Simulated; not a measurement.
A set of 12 reactions (ligand exchange), with CCSD(T)/CBS values in kJ/mol:

```tsv
reaction	ΔE
`BCl` + `[NH2][GaH2]` → `B[NH][GaH2]` + HCl	-37.0
`[SiH3][CH2][GaH][Cl]` + H–F → `[F][GaH][Cl]` + `C[SiH3]`	-73.9
`BC(F)[SiH3]` + `C[Si](O)(O)O` → `BO[Si](C)(O)O` + `FC[SiH3]`	-118.2
`[OH][SbH][CH2][SiH3]` + `CC[Si]O` → `CC[Si]O[SiH3]` + `[CH3][SbH][OH]`	-86.8
`Cl[B](Cl)[GeH3]` + `NC1=C[SiH2]1` → `[GeH3][NH]C1=C[SiH2]1` + `ClBCl`	-17.5
`S[PH][GaH2]` + `OCC(F)(F)F` → `FC(F)(F)C[O][GaH2]` + `PS`	-9.3
`BN[SiH2]F` + NH₃ → `BN` + `N[SiH2]F`	-11.9
`[SiH3]O[CH2][AlH][Cl]` + NH₃ → `[NH2][AlH][Cl]` + `CO[SiH3]`	-108.8
`[SiH3][CH2][GaH][Cl]` + `C[SeH]` → `C[Se][GaH][Cl]` + `C[SiH3]`	-103.9
`[SiH3][CH2][AlH][Br]` + `B[SiH2]N` → `B[SiH2]N[SiH3]` + `[CH3][AlH][Br]`	-44.4
`BC(F)[SiH3]` + `N=C=N` → `BN=C=N` + `FC[SiH3]`	-97.0
`N#C[SiH3]` + `OB(O)Br` → `OB(Br)O[SiH3]` + `C#N`	-53.2
```

Program: an electronic-structure code. Geometries: PBE0-D4/def2-TZVP. ΔE: electronic, gas phase. CCSD(T)/CBS is the MP2 limit (def2-TZVPP, def2-QZVPP) plus CCSD(T) − MP2 in def2-TZVPP, frozen cores. This one scheme is used for every species. DFT in def2-TZVPP. B3LYP here is the variant with VWN-RPA as its local correlation; programs differ in this. Elements past krypton have def2 core potentials. For Br, Ga, Ge, Sb, Se outer-core shells are correlated without core-valence functions, which leaves a few kJ/mol of doubt a bond. Scalar relativity is left out up to krypton. One conformer a species, not always the lowest. Close contacts that the SMILES don't draw, and that count in the energies: Ga···S 2.53 Å in `S[PH][GaH2]`.

Q: Give the mean, mean absolute and largest difference (level minus CCSD(T)/CBS, kJ/mol) for: PBE-D4, r2SCAN-D4, B3LYP-D4, ωB97X-V, ωB97M-V, B2PLYP, PBE, r2SCAN, PBE0, CCSD/def2-TZVPP, HF/def2-QZVPP, MP2/def2-QZVPP, HF/CBS(def2), MP2/CBS(def2). (Estimate.)

A: Computed: 
```csv
level,mean,mean absolute,largest
PBE-D4,5.8,8.7,13.8
r2SCAN-D4,0.0,4.9,-18.0
B3LYP-D4,-4.8,5.0,-15.1
ωB97X-V,-2.3,3.4,-18.2
ωB97M-V,-0.8,3.1,-13.5
B2PLYP,-5.8,6.5,-21.1
PBE,4.8,9.3,16.5
r2SCAN,-0.1,5.2,-20.0
PBE0,2.7,6.6,12.5
CCSD/def2-TZVPP,-3.8,4.2,-10.3
HF/def2-QZVPP,-18.2,18.5,-38.1
MP2/def2-QZVPP,-1.7,1.7,-6.3
HF/CBS(def2),-18.3,18.6,-38.5
MP2/CBS(def2),-0.7,1.9,-4.0
```

The largest T1 diagnostic in the set is 0.017, for `N=C=N` (customary mark 0.02).

CCSD(T)/CBS is a level of theory with its own doubt, and the functionals carry their triple-zeta basis error, so these figures describe this set and don't rank the functionals.

Wall times of runs on species here (2 to 13 atoms): PBE-D4/def2-TZVPP single point (43 runs), 0.2 to 3.6 s each on 2 to 4 threads, plus one NVIDIA H100 GPU for one of the runs; wB97X-V/def2-TZVPP single point (43 runs), 0.4 to 12 s each on 2 to 4 threads, plus one NVIDIA H100 GPU for one of the runs; CCSD(T)/def2-QZVPP single point (12 runs), 0.75 to 58 s each on 2 to 4 threads, plus one NVIDIA H100 GPU for 2 of the runs; PBE0-D4/def2-TZVP vibrational analysis (40 runs), 1.2 s to 4.6 min each on 2 to 4 threads, plus one NVIDIA H100 GPU for 2 of the runs. They ran on various AMD EPYC, Arm Neoverse and Intel Xeon processors (where recorded). Some hosts and some GPUs were shared, so the times are rough. The program was a development build.
